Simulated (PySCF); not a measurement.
Someone meant to run CCSD/3-21G (PySCF) on H₄NSi, charge -1, singlet, at a GFN2-xTB geometry (a state made from the parent by changing its charge).

Input for PySCF:
```python
from pyscf import gto, scf, cc

mol = gto.Mole()
mol.atom = '''
N     2.00465080   -0.84423282   -0.52698424
Si   -0.81795898    0.27602277    0.15986172
H     3.48502948    0.05891403    0.31413237
H    -1.79491815    0.25762742    2.88414484
H    -2.73645202   -1.26872319   -1.23184213
H    -1.53478939    2.99749276   -0.51560947
'''
mol.basis = '3-21g'
mol.charge = -1
mol.verbose = 4
mol.build()

mf = scf.RHF(mol)
mf.kernel()

mycc = cc.CCSD(mf)
mycc.kernel()
print('E(CCSD) = %.10f' % mycc.e_tot)
mf.analyze()
```

Output, abridged:

```
MO #21  energy= 0.692688582784677  occ= 0
 ** Mulliken pop on meta-lowdin orthogonal AOs  **
 ** Mulliken pop  **
pop of  0 N 1s            1.99993
pop of  0 N 2s            1.97606
pop of  0 N 3s            0.00030
pop of  0 N 2px           0.60517
pop of  0 N 2py           1.01521
pop of  0 N 2pz           1.39722
pop of  0 N 3px           0.00339
pop of  0 N 3py           0.00262
pop of  0 N 3pz           0.00293
pop of  1 Si 1s           2.00000
pop of  1 Si 2s           1.99987
pop of  1 Si 3s           1.92844
pop of  1 Si 4s           0.00764
pop of  1 Si 2px          1.99993
pop of  1 Si 2py          1.99993
pop of  1 Si 2pz          1.99994
pop of  1 Si 3px          0.73762
pop of  1 Si 3py          0.62474
pop of  1 Si 3pz          0.61522
pop of  1 Si 4px          0.00871
pop of  1 Si 4py          0.00945
pop of  1 Si 4pz          0.00955
pop of  2 H 1s            1.06323
pop of  2 H 2s            0.01279
pop of  3 H 1s            1.30670
pop of  3 H 2s            0.02474
pop of  4 H 1s            1.29397
pop of  4 H 2s            0.02327
pop of  5 H 1s            1.30670
pop of  5 H 2s            0.02474
 ** Mulliken atomic charges  **
charge of    0N =     -0.00283
charge of    1Si =      0.05897
charge of    2H =     -0.07602
charge of    3H =     -0.33144
charge of    4H =     -0.31724
charge of    5H =     -0.33144

WARN: System has nonzero charge -1; the dipole moment is origin-dependent.
Location of origin: [0. 0. 0.]

Dipole moment(X, Y, Z, Debye):  8.07297, -2.88873, -1.71034
```

Task: Diagnose this run.

Result: Coordinates in bohr were typed where the program reads ångström. The run doesn't converge: `CCSD not converged`. Mend: convert the coordinates to ångström or declare the unit.
```diff
 mol.atom = '''
-N     2.00465080   -0.84423282   -0.52698424
-Si   -0.81795898    0.27602277    0.15986172
-H     3.48502948    0.05891403    0.31413237
-H    -1.79491815    0.25762742    2.88414484
-H    -2.73645202   -1.26872319   -1.23184213
-H    -1.53478939    2.99749276   -0.51560947
+    N     1.06081552   -0.44674877   -0.27886805
+    Si   -0.43284525    0.14606496    0.08459518
+    H     1.84419818    0.03117596    0.16623169
+    H    -0.94982978    0.13633056    1.52622372
+    H    -1.44806805   -0.67137940   -0.65186278
+    H    -0.81217557    1.58620486   -0.27284878
 '''
```
The mended run converges to -343.98170 Eh.
